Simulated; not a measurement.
Ts, 117 electrons, occupied as [Rn] 5f14 6d9 7s2 7p5 7d1 (a chosen configuration; the ground configuration is not known). All-electron calculation, Dirac Kohn-Sham, BP86, spin-unpolarised, spherical densities, finite nucleus; open shells fill j = l - 1/2 first; Fermi nuclear charge, rms radius 6.13 fm (estimated from 0.836 A^(1/3) + 0.57 fm). Program: a radial shooting solver on a logarithmic mesh with Libxc functionals.

Unscreened Slater integrals over Kohn-Sham orbitals (cm^-1). Large and small components are both included. Empty in this configuration: 7d5/2.

F0(7d3/2,7d3/2): 28424
F2(7d3/2,7d3/2): 13620
F0(7d3/2,7p3/2): 37431
F2(7d3/2,7p3/2): 12761
G1(7d3/2,7p3/2): 11472
G3(7d3/2,7p3/2): 6990.3
F0(7d3/2,7p1/2): 38459
G1(7d3/2,7p1/2): 4465.7
F0(7d3/2,7s1/2): 38735
G2(7d3/2,7s1/2): 1886.3
F0(7d3/2,7d5/2): 26857
F2(7d3/2,7d5/2): 12833
G2(7d3/2,7d5/2): 12773
G4(7d3/2,7d5/2): 8060.7
F0(7p3/2,7p3/2): 69115
F2(7p3/2,7p3/2): 37617
F0(7p3/2,7p1/2): 77973
G2(7p3/2,7p1/2): 33323
F0(7p3/2,7s1/2): 80846
G1(7p3/2,7s1/2): 33151
F0(7p3/2,7d5/2): 33872
F2(7p3/2,7d5/2): 10181
G1(7p3/2,7d5/2): 7975.1
G3(7p3/2,7d5/2): 4895.5
F0(7p1/2,7p1/2): 93671
F0(7p1/2,7s1/2): 99657
G1(7p1/2,7s1/2): 67788
F0(7p1/2,7d5/2): 34563
G3(7p1/2,7d5/2): 1807.9
F0(7s1/2,7s1/2): 107320
F0(7s1/2,7d5/2): 34752
G2(7s1/2,7d5/2): 1045.9
F0(7d5/2,7d5/2): 25546
F2(7d5/2,7d5/2): 12347
F4(7d5/2,7d5/2): 7803.0

Cost: the run behind this took 0.58 s (wall time) on one thread of Intel Xeon Platinum 8259CL. The host was shared with other jobs.
